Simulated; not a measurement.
Program: an electronic-structure code. Geometries: PBE0-D4/def2-TZVP. ΔE: electronic, gas phase. CCSD(T)/CBS adds triple-zeta CCSD(T) − MP2 to the extrapolated MP2 energy (def2 sets, frozen cores). DFT in def2-TZVPP. Each species was taken in one conformer, which may not be the lowest.

Consider the formal exchange of groups at the Si–O bond: `[NH2][Al]([F])[O][SiH3]` + `C[SiH](O)F` → `O[SiH](F)C[SiH3]` + `[NH2][Al]([OH])[F]`.

```tsv
level	ΔE (eV)
B2PLYP	1.22
MP2/def2-TZVPP	1.16
SCS-MP2/def2-QZVPP	1.22
HF/CBS(def2)	1.45
```

**Question.** What does CCSD(T)/CBS give? (Estimate.)

**Answer.** The calculation gave: +1.14 eV. The listed levels differ from it by 0.08, 0.02, 0.08, 0.31 eV.

Largest T1 diagnostic among the species: 0.012.

From PBE to PBE0 (25 % exact exchange), in def2-TZVPP and without D4, ΔE moves by +0.06 eV. In def2-TZVPP, CCSD(T) changes the Hartree–Fock value by −0.28 eV (the triples alone add −0.04 eV) and MP2 changes it by −0.27 eV. The D4 term adds −0.05 eV with B3LYP and −0.02 eV with PBE0; it sums over pairs of atoms, weighted by their polarisabilities, and B3LYP, whose exchange is more repulsive, gets the larger term.

B3LYP here is the variant with VWN-RPA as its local correlation; programs differ in this.

CCSD(T)/CBS has its own doubt, a few kJ/mol and more with outer-core shells, so smaller differences from it don't rank the levels.

Wall times of runs on species here (7 to 12 atoms): PBE0-D4/def2-TZVPP single point (4 runs), 1.6 to 5.5 s each; MP2/def2-QZVPP single point (4 runs), 9 to 50 s each; CCSD(T)/def2-TZVPP single point (4 runs), 25 s to 4.8 min each; PBE0-D4/def2-TZVP vibrational analysis (3 runs), 1.8 to 2.7 min each. They ran on 2 to 4 threads of Arm Neoverse V1 (where recorded). Some hosts were shared, so the times are rough. The program was a development build.
